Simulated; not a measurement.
Values are calculated unless marked as measured or tabulated.
Neutral tennessine, configuration [Rn] 5f14 6d10 7s2 7p5 (a chosen configuration; the ground configuration is not known).

Code: a radial shooting solver on a logarithmic mesh with Libxc functionals. Model: non-relativistic Kohn-Sham, XLYP, spin-polarised, spherical densities, point nucleus; open shells are filled with parallel spins first (spin-orbit coupling, left out, can overturn this in heavy ions); relativity is left out, which matters for an element this heavy.

Energy parts (eV):
total: -1235625.62
kinetic: 1235469.49
electron-nucleus: -2924193.92
Hartree: 470657.14
exchange-correlation: -17558.33

Orbitals (lengths in bohr, moments of r in powers of bohr; r(max) is where P^2 peaks):
| orbital | occ. | eigenvalue (eV) | <r^4> | r(max) |
|---|---|---|---|---|
| 1s up | 1 | -165504.4 | 1.242e-07 | 0.008575 |
| 1s down | 1 | -165504.4 | 1.242e-07 | 0.008575 |
| 2s up | 1 | -30163.81 | 0.00001872 | 0.04610 |
| 2s down | 1 | -30163.80 | 0.00001872 | 0.04610 |
| 2p up | 3 | -29409.48 | 0.00001145 | 0.03558 |
| 2p down | 3 | -29409.47 | 0.00001145 | 0.03558 |
| 3s up | 1 | -8267.888 | 0.0005597 | 0.1228 |
| 3s down | 1 | -8267.883 | 0.0005597 | 0.1228 |
| 3p up | 3 | -7878.973 | 0.0004743 | 0.1145 |
| 3p down | 3 | -7878.966 | 0.0004743 | 0.1145 |
| 3d up | 5 | -7151.298 | 0.0002886 | 0.08841 |
| 3d down | 5 | -7151.291 | 0.0002886 | 0.08841 |
| 4s up | 1 | -2409.304 | 0.009153 | 0.2599 |
| 4s down | 1 | -2409.295 | 0.009153 | 0.2599 |
| 4p up | 3 | -2215.033 | 0.008978 | 0.2552 |
| 4p down | 3 | -2215.024 | 0.008978 | 0.2552 |
| 4d up | 5 | -1849.122 | 0.008321 | 0.2410 |
| 4d down | 5 | -1849.112 | 0.008321 | 0.2410 |
| 4f up | 7 | -1332.252 | 0.006428 | 0.1962 |
| 4f down | 7 | -1332.244 | 0.006428 | 0.1962 |
| 5s up | 1 | -631.0980 | 0.1225 | 0.5031 |
| 5s down | 1 | -631.0819 | 0.1224 | 0.5031 |
| 5p up | 3 | -543.7485 | 0.1348 | 0.5091 |
| 5p down | 3 | -543.7316 | 0.1348 | 0.5091 |
| 5d up | 5 | -383.7213 | 0.1675 | 0.5207 |
| 5d down | 5 | -383.7025 | 0.1675 | 0.5207 |
| 5f up | 7 | -174.6276 | 0.2729 | 0.5410 |
| 5f down | 7 | -174.6041 | 0.2729 | 0.5410 |
| 6s up | 1 | -122.9115 | 1.993 | 0.9841 |
| 6s down | 1 | -122.8678 | 1.992 | 0.9842 |
| 6p up | 3 | -91.3675 | 2.631 | 1.032 |
| 6p down | 3 | -91.3225 | 2.626 | 1.033 |
| 6d up | 5 | -39.2232 | 5.728 | 1.167 |
| 6d down | 5 | -39.1462 | 5.678 | 1.167 |
| 7s up | 1 | -13.3571 | 68.55 | 2.182 |
| 7s down | 1 | -12.9310 | 69.19 | 2.175 |
| 7p up | 3 | -6.4046 | 159.1 | 2.508 |
| 7p down | 2 | -5.9844 | 168.6 | 2.506 |

The highest occupied level is 7p down at -5.984 eV. Spin moment in Bohr magnetons: 1. The spin density at the nucleus is -0.3730 e/bohr^3 (1s -0.0368, 2s 0.0050, 3s 0.0095, 4s 0.0023, 5s 0.0067, 6s 0.0355, 7s -0.3952). Summed over all electrons, <r^2> = 108.2 bohr^2, which gives a Langevin (diamagnetic) susceptibility term of -85.7 x 10^-6 cm^3/mol. The electron density at the nucleus is 1.165e+06 e/bohr^3. Virial ratio -V/T = 2.00013. The density falls to 0.001 e/bohr^3 at r = 5.01 bohr.

Cost: the run behind this took 0.26 s of wall time on one thread (processor not recorded).
